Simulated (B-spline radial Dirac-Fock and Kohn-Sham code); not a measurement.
**X-ray scattering factor of Mt**

System: the Mt atom, [Rn] 5f14 6d9 (not the ground configuration).

The computed values come from a radial atomic solver: configuration-average Dirac-Fock orbitals. f₀ is the Fourier transform of the spherical electron density, S the Waller-Hartree incoherent function, and s = sin θ/λ.

| s (Å⁻¹) | f₀ | S |
| --- | --- | --- |
| 0 | 109.000 | 0.000 |
| 0.05 | 107.591 | 1.700 |
| 0.1 | 103.893 | 5.391 |
| 0.15 | 98.962 | 9.149 |
| 0.2 | 93.645 | 12.490 |
| 0.25 | 88.399 | 15.601 |
| 0.3 | 83.424 | 18.603 |
| 0.35 | 78.789 | 21.496 |
| 0.4 | 74.506 | 24.258 |
| 0.45 | 70.564 | 26.878 |
| 0.5 | 66.940 | 29.351 |
| 0.6 | 60.546 | 33.874 |
| 0.7 | 55.129 | 37.921 |
| 0.8 | 50.528 | 41.621 |
| 0.9 | 46.608 | 45.051 |
| 1 | 43.253 | 48.234 |
| 1.1 | 40.360 | 51.195 |
| 1.2 | 37.833 | 53.967 |
| 1.4 | 33.560 | 59.035 |
| 1.6 | 29.947 | 63.434 |
| 1.8 | 26.741 | 67.099 |
| 2 | 23.874 | 70.125 |
| 2.5 | 18.303 | 76.070 |
| 3 | 14.958 | 80.982 |
| 3.5 | 13.011 | 85.209 |
| 4 | 11.593 | 88.681 |
| 5 | 9.056 | 93.596 |
| 6 | 7.021 | 96.853 |

f₀ starts at the number of electrons, 109, and has fallen to half at s ≈ 0.71 Å⁻¹. The sum of ⟨r²⟩ over the electrons is 79.34 bohr². It fixes the forward electron scattering factor, f_e(0) = (a₀/3)Σ⟨r²⟩ = 13.995 Å.
